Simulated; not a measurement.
Two structures of CH6BBrO, closed shell, reached by relaxing down either side of one saddle point (PBE0-D4/def2-TZVP). Energies are electronic, without zero-point energy. Program: an electronic-structure code. Basis: def2-TZVPP and def2-QZVPP. Cores are frozen in the correlated methods. Filled d shells of the heavier atoms are correlated. The def2 sets are not built for correlating such inner shells, so the correlated values are less sure here. Extrapolation: Hartree–Fock as exp(−7.88 √X), correlation as X^−2.97. First:

```tsv
atom	x (Å)	y (Å)	z (Å)
B1	-0.9946	0.1309	-0.8644
Br2	0.2428	-0.5270	-2.3280
H3	-1.6031	1.0942	-1.2288
H4	-1.5931	-0.7695	-0.3511
H5	0.5931	1.2979	-0.1489
O6	-0.0201	0.6832	0.2779
C7	0.7249	-0.3031	1.0250
H8	1.3470	0.2181	1.7506
H9	-0.0171	-0.9172	1.5272
H10	1.3200	-0.9075	0.3406
```

Second:

B1  (-1.498, 0.120, -0.134)
Br2  (1.870, 1.024, -2.556)
H3  (-2.012, 0.563, -1.116)
H4  (-2.111, -0.263, 0.824)
H5  (0.911, 0.630, -1.556)
O6  (-0.154, 0.060, -0.133)
C7  (0.598, -0.440, 0.964)
H8  (1.262, 0.349, 1.319)
H9  (-0.065, -0.760, 1.770)
H10  (1.198, -1.283, 0.618)
(Å)

Q: Which bonds change from the first to the second?

A: BH₂Br ([BH2][Br]) + CH₄O ([CH3][OH]) → CH₅BO ([BH2][O][CH3]) + HBr; bonds formed: Br2–H5; dative contacts that become bonds: B1–O6; bonds broken: B1–Br2, H5–O6.

Q: Give the saddle point's structure and its height above each. (To be estimated.)

A: The calculation gives: 20.02 kcal/mol above the first and 18.94 kcal/mol above the second (CCSD(T) at an estimated basis limit (MP2 extrapolated from triple and quadruple zeta, plus CCSD(T) − MP2 in triple zeta)).
```csv
atom,x (Å),y (Å),z (Å)
B1,-1.1057,0.1706,-0.5727
Br2,0.6496,0.1507,-2.4076
H3,-1.7927,1.0116,-1.0511
H4,-1.4269,-0.9677,-0.4251
H5,0.6252,0.7162,-0.8557
O6,-0.0155,0.6681,0.2436
C7,0.6436,-0.2681,1.1044
H8,1.4259,0.2692,1.6375
H9,-0.0801,-0.6706,1.8119
H10,1.0765,-1.0800,0.5148
```

The T1 diagnostic stays at or below 0.011.

The step is the kind of ligand exchange by which a precursor binds to a hydroxyl group, or is hydrolysed, in atomic layer deposition of oxides.

Labels in which every atom is bracketed show which atoms are joined, not bond orders.

For scale, one of the runs: CCSD(T)/def2-TZVPP, 225 basis functions (an equivalent command: `dft run in.yaml --threads 4`). Time: 110 s of wall clock on 4 CPU threads; the host was shared. Peak host memory: 3.9 GiB.
